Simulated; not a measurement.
The numbers below are computed, except where a source is named.
Species: Cr I. Configuration: [Ar] 3d5 4f1 (not the ground configuration).

Level of theory: non-relativistic Kohn-Sham, PBEsol, spin-polarised, spherical densities, point nucleus; open shells are filled with parallel spins first (a radial shooting solver on a logarithmic mesh with Libxc functionals).

Energy parts (hartree):
total: -1042.94329
kinetic: 1041.97108
electron-nucleus: -2475.82444
Hartree: 438.25565
exchange-correlation: -47.34558

Orbitals (lengths in bohr, moments of r in powers of bohr; <r^-3> diverges for s and p1/2):
| orbital | occ. | eigenvalue (hartree) | <r^-3> | <r^2> |
|---|---|---|---|---|
| 1s down | 1 | -214.3074 | - | 0.005534 |
| 1s up | 1 | -214.3066 | - | 0.005534 |
| 2s up | 1 | -24.31317 | - | 0.1038 |
| 2s down | 1 | -24.24942 | - | 0.1034 |
| 2p up | 3 | -20.68820 | 349.9 | 0.08406 |
| 2p down | 3 | -20.64026 | 351.2 | 0.08364 |
| 3s up | 1 | -2.88769 | - | 0.9633 |
| 3s down | 1 | -2.72407 | - | 0.9667 |
| 3p up | 3 | -1.88632 | 41.28 | 1.118 |
| 3p down | 3 | -1.72374 | 40.84 | 1.127 |
| 3d up | 5 | -0.33920 | 3.010 | 2.531 |
| 3d down | 0 | -0.18926 | 2.773 | 3.106 |
| 4f up | 1 | -0.01717 | 0.0003742 | 310.1 |

The highest occupied level is 4f up at -0.467 eV. The configuration is held as typed, so some empty levels lie below it. Virial ratio -V/T = 2.00093. Spin moment in Bohr magnetons: 6. The density falls to 0.001 e/bohr^3 at r = 3.53 bohr. The spin density at the nucleus is -1.031 e/bohr^3 (1s -0.015, 2s -1.437, 3s 0.421), a Fermi contact field of -54.1 T. The electron density at the nucleus is 9301 e/bohr^3. Summed over all electrons, <r^2> = 332.2 bohr^2, which gives a Langevin (diamagnetic) susceptibility term of -263 x 10^-6 cm^3/mol.

Run on one thread of a shared host, so times are rough (Arm Neoverse V2): 0.16 s of CPU time, 0.16 s wall, 22 iterations on 2669 mesh points.
